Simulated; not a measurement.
Input:
A basis named .json is the Basis Set Exchange file of that set.

Input:
```yaml
crystal:
  periodic: [false, false, false]
  atoms:
    - {symbol: B, position_ang: [-0.00000000, -0.00000000, -1.23654521]}
    - {symbol: Cl, position_ang: [0.00000000, 0.00000000, 0.36368977]}
basis:
  gaussian:
    orbitals: def2-QZVPPD.json
magnetization: {spin_polarized: false}
correlation: {method: ccsd_t, electrons: outside_noble_gas}
```

Q: What final total energy does it print?

A: -484.48166 Eh (CCSD(T)/def2-QZVPPD). The basis has 142 functions.

This state (charge 0, singlet) is run at the relaxed geometry of the species with charge 1 and multiplicity 2.
